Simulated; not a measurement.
Reactions of C$_{2}$H$_{5}$NOSi, SMILES `CO[SiH2]C#N`.

Computed with an electronic-structure code on PBE0-D4/def2-TZVP structures; ΔE is electronic, products minus reactants. CCSD(T)/CBS adds triple-zeta CCSD(T) − MP2 to the extrapolated MP2 energy (def2 sets, frozen cores). This one scheme is used for every species, atoms too. DFT in def2-TZVPP. Open shells (•) are unrestricted, without spin–orbit coupling. Bonds to Ge are less sure, by a few kJ/mol each and by 10 to 20 or more in all where they break to atoms, as the def2 sets lack core-valence functions. Scalar relativity is left out up to krypton. One conformer a species, not always the lowest.

```csv
reaction,ωB97X-V (kJ/mol),PBE0-D4 (kJ/mol)
`CO[SiH2]C#N` + `F[SiH2]Cl` → `N#C[SiH](F)Cl` + `CO[SiH3]`,19,18
`CO[SiH2]C#N` + `O[SiH](O)F` → `CO[SiH2]O[SiH](O)F` + `C#N`,-85,-80
`CO[SiH2]C#N` + H• → `CO[SiH]C#N`• + H₂,-42,-52
`CO[SiH2]C#N` + `N[SiH3]` → `N#C[SiH2]N[SiH3]` + CH₃OH,33,28
`CO[SiH2]C#N` + `[OH][GeH3]` → `CO[SiH2][O][GeH3]` + `C#N`,-78,-72
`CO[SiH2]C#N` + `S[SiH2]Cl` → `CO[SiH2]S[SiH2]Cl` + `C#N`,-25,-31
`CO[SiH2]C#N` → `COC#N` + `[SiH2]`,441,430
`CO[SiH2]C#N` → H• + `CO[SiH]C#N`•,408,385
`CO[SiH2]C#N` + HCl → `N#C[SiH2]Cl` + CH₃OH,9,3
`CO[SiH2]C#N` + CH₄ → `CO[SiH2]C` + `C#N`,49,48
```

(1) Give the CCSD(T)/CBS values in the same order. (Estimate.)

Largest T1 diagnostic: 0.019, for `CO[SiH]C#N`•.

Answers

(1) Computed: 19, -87, -47, 30, -80, -28, 446, 413, 9, 49 kJ/mol.

Wall times of runs on species here (2 to 14 atoms): PBE0-D4/def2-TZVPP single point (22 runs), 0.05 to 6.5 s each on 2 to 4 threads, plus one NVIDIA H100 GPU for 3 of the runs; PBE0-D4/def2-TZVP vibrational analysis (19 runs), 0.15 s to 3.2 min each on 2 to 4 threads, plus one NVIDIA H100 GPU for one of the runs. They ran on various AMD EPYC, Arm Neoverse and Intel Xeon processors (where recorded). Some hosts and some GPUs were shared, and the program was a development build.
